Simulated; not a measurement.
Species: Ts0.9+. Configuration: [Rn] 5f14 6d(up 5, down 4.1) 7s2 7p5 (fractional occupations, a model configuration). Calculated with a radial shooting solver on a logarithmic mesh with Libxc functionals: scalar-relativistic Kohn-Sham, r2SCAN, spin-polarised, spherical densities, finite nucleus; open shells are filled with parallel spins first (spin-orbit coupling, left out, can overturn this in heavy ions); meta-GGA in the generalised Kohn-Sham scheme; Fermi nuclear charge, rms radius 6.13 fm (estimated from 0.836 A^(1/3) + 0.57 fm).

Normalised radial functions P(r) = r R(r), r in bohr:

```
   r/bohr * 6d up (the largest magnitude, 1, reaches the edge; | marks zero)
 0.002421                             *
 0.003307                             *
 0.004518                             *
 0.006172                             *
 0.008432                             *
  0.01161                             |*
  0.01586                             |*
  0.02167                             | *
  0.02961                             |   *
  0.04045                             |     *
   0.0557                             |      *
   0.0761                             |      *
    0.104                             | *
    0.142                       *     |
   0.1956                   *         |
   0.2672                           * |
    0.365                             |          *
   0.4987                             |            *
   0.6813                         *   |
   0.9383      *                      |
    1.282  *                          |
    1.751           *                 |
    2.392                     *       |
    3.268                           * |
    4.501                             *
    6.149                             *
      8.4                             *
```

6d up: eigenvalue -43.137 eV, 3 radial nodes at r = 0.112, 0.281, 0.645 bohr, <r> = 1.33 bohr, 90 % of the charge inside 1.94 bohr.

Time and hardware: the run behind this took 0.32 s of wall time on one thread (processor not recorded).
